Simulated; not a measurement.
Correlation energies from several functionals, in hartree. Species: Ra2+ [Rn]; Zn [Ar] 3d10 4s2; Ca2+ [Ar]; Bi3+ [Hg]. All-electron calculation, non-relativistic Kohn-Sham, r2SCAN, spin-polarised, spherical densities, point nucleus; meta-GGA in the generalised Kohn-Sham scheme. Program: a radial shooting solver on a logarithmic mesh with Libxc functionals. Every spin shell is full or empty, so the densities are truly spherical. Functionals are evaluated on that one density, not self-consistently.

functional,Ra2+,Zn,Ca2+,Bi3+
PW92,-9.1250,-2.6541,-1.5131,-8.5236
VWN5,-9.1611,-2.6665,-1.5201,-8.5582
Wigner,-4.6659,-1.5849,-0.94696,-4.3537
PBE,-5.3971,-1.4030,-0.74163,-5.0143
LYP,-4.7176,-1.4307,-0.78819,-4.4176
PW91,-5.7881,-1.5231,-0.81293,-5.3815
AM05,-8.6123,-2.4430,-1.3777,-8.0396
TPSS,-5.3947,-1.4074,-0.74602,-5.0128
revTPSS,-5.4382,-1.4316,-0.76174,-5.0523
SCAN,-5.4123,-1.4251,-0.72370,-5.0365
B95,-6.7271,-1.6768,-0.87993,-6.2495

Timing: 4 timed runs behind this needed 0.18 to 0.4 s of wall time each, on one thread (processor not recorded).
